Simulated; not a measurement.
Results of a calculation; reference values are marked as such.
Species: Pa45+. Configuration: [Kr] 4d10 (the NIST ground configuration).

Code: a radial shooting solver on a logarithmic mesh with Libxc functionals. Model: scalar-relativistic Kohn-Sham, r2SCAN, spin-polarised, spherical densities, finite nucleus; meta-GGA in the generalised Kohn-Sham scheme; Fermi nuclear charge, rms radius 5.6995 fm.

Energy parts (eV):
total: -704718.80
kinetic: 829956.31
electron-nucleus: -1683397.82
Hartree: 159037.01
exchange-correlation: -10314.30

Orbitals (lengths in bohr, moments of r in powers of bohr; r(90%) holds 90 % of the orbital's charge):
| orbital | occ. | eigenvalue (eV) | <r^4> | r(90%) |
|---|---|---|---|---|
| 1s | 2 | -115053.0 | 2.079e-07 | 0.0257 |
| 2s | 2 | -23119.39 | 0.00002861 | 0.0910 |
| 2p | 6 | -19624.05 | 0.00002577 | 0.0886 |
| 3s | 2 | -7330.446 | 0.0009760 | 0.219 |
| 3p | 6 | -6349.440 | 0.001140 | 0.228 |
| 3d | 10 | -5493.022 | 0.0008673 | 0.214 |
| 4s | 2 | -3166.157 | 0.01570 | 0.435 |
| 4p | 6 | -2816.497 | 0.01971 | 0.462 |
| 4d | 10 | -2476.869 | 0.02106 | 0.472 |

The highest occupied level is 4d at -2476.9 eV. Summed over all electrons, <r^2> = 2.588 bohr^2, which gives a Langevin (diamagnetic) susceptibility term of -2.05 x 10^-6 cm^3/mol. The density falls to 0.001 e/bohr^3 at r = 0.92 bohr. The electron density at the nucleus is 6.291e+06 e/bohr^3 (large components only).

The run behind this took 0.17 s (wall time) on one thread (processor not recorded).
